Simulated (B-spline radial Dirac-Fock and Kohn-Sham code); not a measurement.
# Form factor and incoherent scattering function of Lr⁴²⁺

System: lawrencium as Lr⁴²⁺, configuration [Kr] 4d10 4f14 5s1.

Calculated with a radial finite-basis atomic code, using configuration-average Dirac-Fock orbitals. f₀ is the Fourier transform of the spherical electron density, S the Waller-Hartree incoherent function, and s = sin θ/λ. The electron scattering factor follows from the Mott-Bethe formula f_e = 0.023934 Å⁻¹·(Z − f₀)/s².

```tsv
s (Å⁻¹)	f₀	S	f_e (Å)
0	61.000	0.000	–
0.05	60.935	0.050	402.714
0.1	60.741	0.201	101.144
0.15	60.419	0.448	45.295
0.2	59.972	0.787	25.746
0.25	59.405	1.212	16.694
0.3	58.724	1.716	11.774
0.35	57.934	2.290	8.805
0.4	57.043	2.925	6.875
0.45	56.058	3.612	5.548
0.5	54.989	4.343	4.596
0.6	52.632	5.905	3.349
0.7	50.048	7.551	2.586
0.8	47.312	9.239	2.083
0.9	44.497	10.935	1.729
1	41.672	12.617	1.468
1.1	38.893	14.268	1.268
1.2	36.210	15.875	1.110
1.4	31.273	18.923	0.876
1.6	27.049	21.726	0.710
1.8	23.589	24.293	0.587
2	20.847	26.665	0.492
2.5	16.418	31.988	0.332
3	13.968	36.582	0.237
3.5	12.211	40.357	0.177
4	10.637	43.322	0.138
5	7.937	47.520	0.091
6	6.179	50.422	0.064
```

f₀ starts at the number of electrons, 61, and has fallen to half at s ≈ 1.44 Å⁻¹. The sum of ⟨r²⟩ over the electrons is 3.532 bohr². For an ion f_e diverges as s goes to zero, because of the net charge.
